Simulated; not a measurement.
Final energies of WF5(OH) in kcal/mol relative to the state "singlet", each level at its own relaxed geometry (unnamed code in def2-TZVP with def2 ECPs; open shells unrestricted; singlets unrestricted at PBE, unrestricted at r2SCAN, unrestricted at B3LYP (VWN5), unrestricted at PBE0). Saddle points were followed down their imaginary modes. A star marks a level that ends at another structure (bonds, symmetry or shape) than PBE0. Multiplicity 5 is not shown (unconverged, doubtful, dissociated or too high). These are local relaxations, not a global search.

The multiplicity alone is fixed; the levels may sit in different spatial states of the open shells.

The structure taken as zero, at PBE0/def2-TZVP with def2 ECPs:

```xyz
8

W     -0.1439     0.2719    -0.0153
F     -0.8561     1.8952    -0.5224
F      1.2262     1.2124     0.7867
F      0.7533     0.2936    -1.6337
F     -1.0647     0.3115     1.5775
F     -1.6060    -0.5283    -0.8070
O      0.6360    -1.3406     0.3599
H      1.2161    -2.0636     0.1197
```
Charge 0, spin multiplicity 1.

| state | ends at PBE0 as | PBE | r2SCAN | B3LYP (VWN5) | PBE0 |
|---|---|---|---|---|---|
| singlet | bonds of the start, octahedral, trans F/F, F/F, F/O (Cs) | 0.0 | 0.0 | 0.0 | 0.0 |
| triplet | bonds of the start, six-coordinate with largest angles of 178° and 176°, trans F/F, F/F, F/O (Cs) | 88.2* | 85.6* | 80.2 | [?] |

Task: Estimate the withheld PBE0 energies.

Result: 
- triplet, PBE0: 80.0

* triplet, PBE: same bonds, six-coordinate with largest angles of 167° and 165°, trans F/F, F/F, F/O (C1); against PBE0: O–W 2.17 against 2.26 Å; F–W 1.86/1.87/1.88/1.99 against 1.84/1.85/1.88/1.91 Å; sorted bond angles differing by up to 11°; F–W–O–H torsions 16/71/101/161° against 0/91/180°, perhaps another electronic state.
* triplet, r2SCAN: same bonds, six-coordinate with largest angles of 167° and 166°, trans F/F, F/F, F/O (C1); against PBE0: O–W 2.18 against 2.26 Å; F–W 1.85/1.86/1.87/1.95 against 1.84/1.85/1.88/1.91 Å; sorted bond angles differing by up to 12°; F–W–O–H torsions 19/69/102/159° against 0/91/180°, perhaps another electronic state.

Spin–orbit coupling is left out, which matters for heavy atoms.
